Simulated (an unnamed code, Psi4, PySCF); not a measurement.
C₄H₁₁Ge (SMILES CC(C)[CH2][GeH2]), doublet, at a GFN2-xTB geometry. Base run: HF/STO-3G (PySCF).

Geometry (Å):
```xyz
16

C     -2.1354    -0.8224     1.7338
C     -1.1563    -0.7341     0.5616
C     -1.9086    -0.5202    -0.7463
C     -0.1554     0.3836     0.7919
Ge     1.3135     0.4365    -0.6090
H     -2.8386    -1.6385     1.5818
H     -2.6981     0.1047     1.8266
H     -1.6041    -0.9968     2.6671
H     -0.6097    -1.6833     0.4974
H     -2.4464     0.4260    -0.7252
H     -1.2065    -0.4997    -1.5815
H     -2.6243    -1.3213    -0.9172
H      0.3790     0.2389     1.7333
H     -0.6622     1.3478     0.8382
H      2.4852     1.2158     0.0810
H      1.9277    -1.0037    -0.5606
```
Charge 0, spin multiplicity 2.
Orbitals are unrestricted.
All else is at PySCF's defaults.

The same geometry, method and basis name were run in the unnamed code and Psi4 and PySCF, at each program's defaults and at the settings that a row names. The base is PySCF at its defaults. Differences at the defaults can come from grids, fitting, cores and function types together.

| code and settings | ΔE vs base (mEh) | basis functions | E (Eh) | SCF cycles | dipole (D) |
|---|---|---|---|---|---|
| PySCF, defaults (exact integrals, spherical functions) | 0.000 | 49 | -2207.75384 | 12 | 1.00 |
| Psi4, defaults (density fitting with its default set, spherical functions) | -1.030 | 49 | -2207.75487 | 11 | 1.00 |
| unnamed code, defaults (factorised integrals, spherical functions) | 0.032 | 49 | -2207.75381 | - | - |
| PySCF, density fitting with def2-universal-jkfit | -1.030 | 49 | -2207.75487 | 12 | 1.00 |
| Psi4, exact integrals, spherical functions | 0.000 | 49 | -2207.75384 | 15 | 1.00 |
| unnamed code, high accuracy | 0.000 | 49 | -2207.75384 | - | - |

Open shells are given as the SCF converged; they aren't shown to be the lowest states, and a large step between rows can be another state.
